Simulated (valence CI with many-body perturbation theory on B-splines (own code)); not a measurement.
The numbers below are computed, except where a source is named.
**Hyperfine factors and g values of Og¹⁰⁴⁺**

Level of theory: valence CI with perturbative core correlation (CI+MBPT): four valence electrons over a frozen Dirac-Fock core [Ne], a basis of 11 s, 11 p, 9 d, 7 f, 5 g, 2 h, 1 i functions for each j, with the one-electron correlation potential Σ1 (screened to all orders), the two-electron term Σ2, the three-electron term Σ3, Breit, model QED; selected single and double excitations, second order for the rest (own B-spline code, finite nucleus).

No measured spectrum was set against this ion. As an estimate, large intervals hold to a few tenths of a per cent, small ones and those within an open d or f shell to about a per cent. The start configuration was taken from a lighter ion of the sequence.

A/g_I is the dipole constant over the nuclear g factor μ/I (μ in nuclear magnetons, uniformly magnetised nucleus), B/Q the quadrupole constant per barn. Both hold the static response of the core; the bare values leave it out. Large factors of s and p1/2 electrons are usually good to 5 to 10 %; those of open d and f shells near neutrality can be off by tens of per cent, and small factors of p3/2, d and f electrons come from cancelling terms and can be off by a factor of two or in sign, in half-filled shells by more. B is blank for J = 1/2, where it vanishes, and for nearly pure S terms. Energies count from the lowest level. Levels with J = 0 are left out.

Levels are named by their leading jj configuration (3d3/2^4 stands for four electrons in 3d with j = 3/2), which in mixed levels can hold well under half, so a name can repeat and another be missing. Letters in brackets count levels of one name in rising energy.

```
                         Level  E (× 10³ cm⁻¹)      g  A/g_I (MHz)  A/g_I bare  B/Q (MHz/b)  B/Q bare
        (3s^2 3p1/2 3p3/2) J=1           32853  1.468    -1.12e+07   -1.11e+07      1390000   1380000
        (3s^2 3p1/2 3p3/2) J=2           32954  1.124     1.35e+07    1.33e+07      2730000   2700000
        (3s 3p1/2^2 3p3/2) J=2           35493  1.456     2.65e+07    2.60e+07      2720000   2690000
        (3s 3p1/2^2 3p3/2) J=1           35842  1.058    -2.19e+07   -2.15e+07      1240000   1230000
        (3s^2 3p1/2 3d3/2) J=2           36057  0.728     1.33e+07    1.31e+07       577000    586000
        (3s^2 3p1/2 3d3/2) J=1           36844  0.867    -1.44e+07   -1.41e+07       486000    487000
        (3s 3p1/2^2 3d3/2) J=1           38787  0.458    -2.50e+07   -2.45e+07       259000    264000
        (3s 3p1/2^2 3d3/2) J=2           38910  1.064     2.62e+07    2.58e+07       516000    525000
        (3s^2 3p1/2 3d5/2) J=2           41942  1.258     -8090000    -7960000       378000    376000
        (3s^2 3p1/2 3d5/2) J=3           41988  1.072      8630000     8520000       434000    431000
        (3s 3p1/2^2 3d5/2) J=3           44591  1.298     1.74e+07    1.71e+07       423000    420000
        (3s 3p1/2^2 3d5/2) J=2           44832  1.028    -1.69e+07   -1.66e+07       346000    345000
            (3s^2 3p3/2^2) J=2           65995  1.294      1180000     1170000        61900     61300
    (3s 3p1/2 3p3/2^2) J=2 [a]           68179  1.499     1.22e+07    1.20e+07       169000    167000
        (3s 3p1/2 3p3/2^2) J=3           68464  1.282     2.57e+07    2.53e+07        86000     85500
    (3s 3p1/2 3p3/2^2) J=2 [b]           68812  1.084      4050000     4010000       -40800    -40100
    (3s 3p1/2 3p3/2^2) J=1 [a]           68850  1.239     1.56e+07    1.53e+07     -1760000  -1740000
    (3s 3p1/2 3p3/2^2) J=1 [b]           69025  1.291     2.34e+07    2.30e+07      1660000   1650000
        (3s^2 3p3/2 3d3/2) J=3           69530  1.038      1560000     1560000      3220000   3210000
        (3s^2 3p3/2 3d3/2) J=2           69664  1.027      -412000     -374000       -76800    -76000
        (3s^2 3p3/2 3d3/2) J=1           69676  1.085      2070000     2060000     -1400000  -1390000
(3s 3p1/2 3p3/2 3d3/2) J=2 [a]           71202  1.087      4440000     4390000      -131000   -130000
(3s 3p1/2 3p3/2 3d3/2) J=1 [a]           71322  1.053      7650000     7550000     -1260000  -1250000
(3s 3p1/2 3p3/2 3d3/2) J=3 [a]           71403  1.076     1.55e+07    1.53e+07      1290000   1280000
         (3p1/2^2 3p3/2^2) J=2           71576  1.212     1.08e+07    1.07e+07      -164000   -165000
    (3s 3p1/2 3p3/2 3d3/2) J=4           71656  1.097     1.99e+07    1.96e+07      3150000   3140000
(3s 3p1/2 3p3/2 3d3/2) J=2 [b]           71870  0.887     1.56e+07    1.54e+07     -1160000  -1140000
(3s 3p1/2 3p3/2 3d3/2) J=3 [b]           71996  0.986      8820000     8700000      1670000   1670000
(3s 3p1/2 3p3/2 3d3/2) J=1 [b]           72093  0.797     3.84e+07    3.78e+07       599000    599000
(3s 3p1/2 3p3/2 3d3/2) J=3 [c]           72123  1.137     1.00e+07     9870000      2850000   2830000
(3s 3p1/2 3p3/2 3d3/2) J=1 [c]           72145  1.532     4.09e+07    4.03e+07       962000    954000
(3s 3p1/2 3p3/2 3d3/2) J=2 [c]           72201  1.249      8600000     8470000      1530000   1510000
(3s 3p1/2 3p3/2 3d3/2) J=2 [d]           72556  0.985     -7410000    -7260000       584000    586000
(3s 3p1/2 3p3/2 3d3/2) J=1 [d]           72603  0.997     -7370000    -7230000     -1070000  -1060000
```

Cost: the calculation behind this took 3.8 min on one thread of Arm Neoverse V2. The host was shared with other jobs.
